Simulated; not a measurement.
`O[SiH]1CO[AsH]1` + H₂ → `C1O[AsH][SiH2]1` + H₂O  (hydrogenolysis of the Si–O bond)

Isolated molecules relaxed with PBE0-D4/def2-TZVP; ΔE leaves out vibrations. CBS: MP2 limit from def2 TZ/QZ plus the TZ coupled-cluster correction, frozen cores. This one scheme is used for every species. For As outer-core shells are correlated without core-valence functions, which leaves a few kJ/mol of doubt a bond. Scalar relativity is left out up to krypton. Each species was taken in one conformer, which may not be the lowest.

`O[SiH]1CO[AsH]1`:

Z-matrix (Å, degrees):
```
Si
C 1 1.892
O 1 1.645 2 111.9
As 1 2.381 2 75.6 3 -115.2
H 1 1.493 2 118.9 3 128.9
O 2 1.435 1 100.2 3 103.5
H 2 1.095 1 116.2 3 -14.6
H 2 1.099 1 112.1 3 -139.3
H 3 0.958 1 118.4 2 167.7
H 4 1.543 1 87.7 2 -88.4
```

H₂:

Cartesian coordinates in Å:
```
H -0.026 0.360 0.093
H 0.026 -0.360 -0.093
```

`C1O[AsH][SiH2]1`:

Cartesian coordinates in Å:
```
C -0.317 -0.723 0.666
O 0.456 0.153 1.500
As 1.252 1.371 0.387
Si -0.538 0.411 -0.848
H 0.262 -1.621 0.412
H -1.215 -1.039 1.204
H 2.233 0.388 -0.285
H -1.783 1.225 -0.828
H -0.351 -0.165 -2.207
```

H₂O:

```xyz
3

O     0.351   -0.151    0.077
H     0.098    0.775    0.087
H    -0.448   -0.624   -0.164
```

| species | MP2/CBS(def2) energy (Eh) |
| --- | --- |
| `O[SiH]1CO[AsH]1` | -2715.44777 |
| H₂ | -1.16771 |
| `C1O[AsH][SiH2]1` | -2640.22087 |
| H₂O | -76.36589 |

**Question.** Work out ΔE.

**Answer.** ΔE = (-2640.22087) + (-76.36589) − (-2715.44777) − (-1.16771) = 0.02872 Eh = +75.4 kJ/mol. CCSD(T)/CBS gives +68.9 kJ/mol.

Largest T1 diagnostic among the species: 0.013.

The D4 term adds +5.3 kJ/mol with B3LYP and +3.0 kJ/mol with PBE0; it sums over pairs of atoms, weighted by their polarisabilities, and B3LYP, whose exchange is more repulsive, gets the larger term. In def2-TZVPP, CCSD(T) changes the Hartree–Fock value by +3.4 kJ/mol (the triples alone add +2.1 kJ/mol) and MP2 changes it by +9.9 kJ/mol.

B3LYP here is the variant with VWN-RPA as its local correlation; programs differ in this.

Wall-clock times of runs on species here (2 to 10 atoms): PBE0-D4/def2-TZVP vibrational analysis (3 runs), 0.15 s to 2.5 min each; PBE0-D4/def2-TZVPP single point (4 runs), 0.05 to 3.2 s each; PBE0-D4/def2-TZVP relaxation (4 runs), 0.15 to 35 s each; CCSD(T)/def2-TZVPP single point (4 runs), 0.1 s to 3.4 min each. They ran on 2 to 4 threads of Arm Neoverse V1 or Arm Neoverse V2 (where recorded). Some hosts were shared, and the program was a development build.
